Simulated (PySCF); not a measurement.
Members of one series of related molecules.

All values: wB97X-D/def2-SVPD (PySCF) at GFN2-xTB geometries, gas phase, one conformer each. Core orbitals are frozen in the response; Δα² is half the sum of the squared differences of the principal polarisabilities.

Question: Rank by dipole moment, lowest first.
A. `[F:1][CH2:2][C@H:3]1[CH2:4][CH2:5][SiH2:6][O:7]1` with F1–C2–C3–C4 66°, C2–C3–C4–C5 158°, C3–C4–C5–Si6 -33°, C4–C5–Si6–O7 19°, C5–Si6–O7–C3 2°
B. `[CH2:1]=[N:2][C@H:3]1[CH2:4][CH2:5][SiH2:6][O:7]1` with C1–N2–C3–C4 -119°, N2–C3–C4–C5 87°, C3–C4–C5–Si6 33°, C4–C5–Si6–O7 -17°, C5–Si6–O7–C3 -5°
C. `[SiH3:1][CH2:2][C@H:3]1[CH2:4][CH2:5][SiH2:6][O:7]1` with Si1–C2–C3–C4 -152°, C2–C3–C4–C5 158°, C3–C4–C5–Si6 -34°, C4–C5–Si6–O7 19°, C5–Si6–O7–C3 2°
D. `[CH3:1][CH2:2][C@H:3]1[CH2:4][CH2:5][SiH2:6][O:7]1` with C1–C2–C3–C4 173°, C2–C3–C4–C5 157°, C3–C4–C5–Si6 -33°, C4–C5–Si6–O7 20°, C5–Si6–O7–C3 0°

Answer: B (1.32 D), D (1.50 D), A (1.76 D), C (2.37 D).

Question: Rank by HOMO–LUMO gap, lowest first.
A. `CC[C@H]1CC[SiH2]O1`
B. `C=N[C@H]1CC[SiH2]O1`
C. `C1[SiH2]O[C@H](C1)CF`

Answer: B (10.77 eV), A (11.82 eV), C (11.97 eV).

All values together:

```
                 SMILES    formula  μ (D)  HOMO (eV)  LUMO (eV)  α (Å³)  Δα (Å³)  electrons  α per electron (Å³)
[SiH3]C[C@H]1CC[SiH2]O1  C4H12OSi2   2.37      -9.81       1.99   14.69     3.21         72                0.204
     CC[C@H]1CC[SiH2]O1   C5H12OSi   1.50      -9.65       2.17   12.62     2.52         64                0.197
    C=N[C@H]1CC[SiH2]O1   C4H9NOSi   1.32      -9.27       1.49   11.65     2.50         62                0.188
     FC[C@H]1CC[SiH2]O1   C4H9FOSi   1.76      -9.98       1.99   10.89     2.23         64                0.170
```

Conformers: `[SiH3:1][CH2:2][C@H:3]1[CH2:4][CH2:5][SiH2:6][O:7]1` with Si1–C2–C3–C4 -152°, C2–C3–C4–C5 158°, C3–C4–C5–Si6 -34°, C4–C5–Si6–O7 19°, C5–Si6–O7–C3 2°; `[CH3:1][CH2:2][C@H:3]1[CH2:4][CH2:5][SiH2:6][O:7]1` with C1–C2–C3–C4 173°, C2–C3–C4–C5 157°, C3–C4–C5–Si6 -33°, C4–C5–Si6–O7 20°, C5–Si6–O7–C3 0°; `[CH2:1]=[N:2][C@H:3]1[CH2:4][CH2:5][SiH2:6][O:7]1` with C1–N2–C3–C4 -119°, N2–C3–C4–C5 87°, C3–C4–C5–Si6 33°, C4–C5–Si6–O7 -17°, C5–Si6–O7–C3 -5°; `[F:1][CH2:2][C@H:3]1[CH2:4][CH2:5][SiH2:6][O:7]1` with F1–C2–C3–C4 66°, C2–C3–C4–C5 158°, C3–C4–C5–Si6 -33°, C4–C5–Si6–O7 19°, C5–Si6–O7–C3 2°.

Run times: 4 timed runs behind this (TDDFT wB97X-D/def2-SVPD; inputs of 16 to 19 atoms) needed 68 s to 1.9 min of wall time each, on one thread of Arm Neoverse N1 or Intel Xeon at 2.7 GHz (where recorded). Some hosts were shared, so the times are rough.
